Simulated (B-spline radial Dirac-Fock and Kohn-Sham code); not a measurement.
**Subshell cross sections of Bk⁴⁺, photon energy 973 eV**

System: Bk⁴⁺ in the configuration 1s2 2s2 2p6 3s2 3p6 3d10 4s2 4p6 4d10 4f14 5s2 5p6 5d10 5f7 6s2 6p6.

Input of the calculation (task.json; shells as n, l, electrons):

```json
{"items": [{
  "Z": 97,
  "q": 4,
  "cfg": [[1, 0, 2], [2, 0, 2], [2, 1, 6], [3, 0, 2], [3, 1, 6], [3, 2, 10], [4, 0, 2], [4, 1, 6], [4, 2, 10], [4, 3, 14], [5, 0, 2], [5, 1, 6], [5, 2, 10], [5, 3, 7], [6, 0, 2], [6, 1, 6]],
  "A": 247,
  "rrms": 5.8153,
  "do": ["binding", "quiet", "photo"],
  "hv": [41.2, 43.7, 43.8, 46.8, 115.0, 135.0, 626.0, 973.0, 1880.0, 1960.0, 4700.0, 6320.0, 9700.0, 12900.0, 16400.0, 17100.0, 18900.0, 23000.0, 25100.0, 29500.0, 43000.0, 80100.0, 96200.0, 124000.0]
}]}
```

Command: `python xray_run.py task.json out`

Model: the independent-particle Dirac-Slater model, thresholds from Dirac-Fock. Program: a radial atomic solver. The asymmetry parameter β is from the dipole term alone. Kinetic energies are from the vacuum level. Open shells are spread statistically over j, without multiplet splitting.

```
  subshell  electrons  binding (eV)  kinetic (eV)  σ (kb)     β
N5 (4d5/2)          6         957.9         15.13     369  0.05
N6 (4f5/2)          6         567.6         405.4    1030  0.49
N7 (4f7/2)          8         552.7         420.3    1340  0.54
   O1 (5s)          2         459.5         513.5    19.5  1.23
O2 (5p1/2)          2         382.2         590.8    13.9  0.55
O3 (5p3/2)          4         304.3         668.7    67.8  0.82
O4 (5d3/2)          4         188.0         785.0    66.5  0.53
O5 (5d5/2)          6         176.2         796.8     104  0.95
O6 (5f5/2)          3         53.80         919.2    47.7  0.88
O7 (5f7/2)          4         52.16         920.8    61.2  0.92
   P1 (6s)          2         107.1         865.9    4.95  1.38
P2 (6p1/2)          2         80.93         892.1    3.24  0.88
P3 (6p3/2)          4         66.31         906.7    12.8  1.00
```

Branching ratios of the spin-orbit partners (statistical value in brackets): 4f 1.31 (1.33), 5p 4.89 (2.00), 5d 1.57 (1.50), 5f 1.28 (1.33), 6p 3.94 (2.00).

Run: 14 s of CPU time on 1 thread of Intel(R) Xeon(R) Platinum 8259CL CPU @ 2.50GHz (shared host), peak memory 0.48 GiB.
